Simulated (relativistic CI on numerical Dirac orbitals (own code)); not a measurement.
Electric-dipole transitions in Bk⁸⁷⁺

These numbers are calculated, not measured: Dirac-Coulomb-Breit CI, orbitals from a KLI potential per configuration, model QED, unscaled Slater integrals (own radial code, finite nucleus).

CI space (outside the closed core 1s2): 2s2 2p6, 2s2 2p5 3s, 2s2 2p5 3p, 2s2 2p5 3d, 2s 2p6 3s, 2s 2p6 3p, 2s 2p6 3d, 2s2 2p5 4s, 2s2 2p5 4p, 2s2 2p5 4d, 2s2 2p5 4f, 2s2 2p4 3s2, 2s2 2p4 3s 3p, 2s2 2p4 3s 3d, 2s2 2p4 3p2, 2s2 2p4 3p 3d. Levels of other configurations are missing.

```tsv
λ vac (nm)	Lower	Upper	A (s⁻¹)	log gf	S velocity/length
0.05725	2s2 2p6 1S_0 [1]	2s2 2p5 4d 1P°_1 [47]	3.58e+15	-0.28	0.98
0.05839	2s2 2p6 1S_0 [1]	2s2 2p5 3d 3D°_1 [33]	5.48e+15	-0.08	0.99
0.07529	2s2 2p6 1S_0 [1]	2s2 2p5 3d 1P°_1 [17]	8.75e+15	0.35	0.99
0.17566	2s2 2p5 3p 3D_2 [4]	2s2 2p5 4d 3F°_3 [39]	2.66e+14	-0.06	0.98
0.21135	2s2 2p5 3d 3F°_4 [14]	2s 2p6 3d 3D_3 [60]	2.34e+14	0.04	0.97
0.21139	2s2 2p5 3p 3D_3 [6]	2s 2p6 3p 3P°_2 [54]	2.45e+14	-0.09	0.95
0.21170	2s2 2p5 3p 3D_2 [4]	2s 2p6 3p 3P°_1 [24]	3.00e+14	-0.22	0.97
0.21174	2s2 2p5 3s 3P°_2 [2]	2s 2p6 3s 3S_1 [22]	2.99e+14	-0.22	0.97
0.21514	2s2 2p5 3p 3D_2 [30]	2s2 2p5 4d 3F°_3 [71]	4.14e+14	0.30	1.00
0.21520	2s2 2p5 3p 1P_1 [7]	2s2 2p5 4d 1D°_2 [45]	2.58e+14	-0.05	1.00
0.21532	2s2 2p5 3p 3D_3 [6]	2s2 2p5 4d 3F°_4 [44]	4.16e+14	0.42	0.99
0.21572	2s2 2p5 3p 3P_2 [8]	2s2 2p5 4d 3D°_3 [46]	3.33e+14	0.21	0.99
0.22235	2s2 2p5 3d 3F°_2 [32]	2s2 2p5 4f 3G_3 [72]	8.32e+14	0.64	1.00
0.22262	2s2 2p5 3d 3F°_3 [11]	2s2 2p5 4f 3G_4 [49]	8.31e+14	0.75	1.00
0.22268	2s2 2p5 3d 3P°_1 [12]	2s2 2p5 4f 3F_2 [50]	5.00e+14	0.27	1.00
0.22301	2s2 2p5 3d 3D°_2 [13]	2s2 2p5 4f 3F_3 [51]	6.62e+14	0.54	1.00
0.22337	2s2 2p5 3d 3D°_1 [33]	2s2 2p5 4f 3F_2 [73]	7.45e+14	0.44	1.00
0.23255	2s2 2p5 3d 3F°_4 [14]	2s2 2p5 4f 3G_5 [52]	8.44e+14	0.88	1.00
0.23274	2s2 2p5 3d 3P°_2 [42]	2s2 2p5 4f 3D_3 [75]	6.33e+14	0.56	1.00
0.23289	2s2 2p5 3d 3F°_3 [43]	2s2 2p5 4f 3G_4 [74]	7.76e+14	0.75	1.00
0.23292	2s2 2p5 3d 1D°_2 [15]	2s2 2p5 4f 1F_3 [55]	6.81e+14	0.59	1.00
0.23343	2s2 2p5 3d 3D°_3 [16]	2s2 2p5 4f 3F_4 [56]	7.49e+14	0.74	1.00
0.23524	2s2 2p5 3d 1P°_1 [17]	2s2 2p5 4f 1D_2 [53]	6.56e+14	0.43	1.00
0.25516	2s2 2p5 3p 3D_3 [6]	2s2 2p5 4s 3P°_2 [26]	1.63e+14	-0.10	1.02
0.73563	2s2 2p5 3s 3P°_2 [2]	2s2 2p5 3p 3P_2 [8]	1.37e+13	-0.26	1.00
0.74132	2s2 2p5 3s 1P°_1 [3]	2s2 2p5 3p 3P_2 [8]	1.33e+13	-0.26	1.02
0.74456	2s2 2p5 3s 3P°_2 [2]	2s2 2p5 3p 3D_3 [6]	2.62e+13	0.18	1.03
0.74506	2s2 2p5 3p 3D_2 [4]	2s2 2p5 3d 3F°_3 [11]	1.87e+13	0.04	0.98
0.74968	2s2 2p5 3s 1P°_1 [3]	2s2 2p5 3p 1P_1 [7]	2.15e+13	-0.26	1.03
1.8180	2s2 2p5 4s 3P°_2 [26]	2s2 2p5 4p 3D_3 [34]	6.28e+12	0.34	1.02
```

Terms are leading LS components. Brackets give the number of a level in order of energy, since labels repeat. The list gives strong lines, with weight on those to low levels, among the lowest 75 of 387 levels, so that lines to higher ones, which can be the strongest, are missing. Levels whose partners in the same complex of configurations lie outside the list can be far off, and so can their lines. Rates are taken at the computed energies, electric ones in the length gauge. A velocity-to-length ratio far from 1 marks an uncertain rate.

At this charge energies of transitions that change n are usually good to better than 1 %, and those within a shell (Δn = 0) to a few per cent.

LS names give the leading component of a level, which can be under half, so a name can repeat, a term be missing and a line seem to break the LS rules.

Timing: the calculation behind this needed 0.49 s of wall time on one thread (processor not recorded).
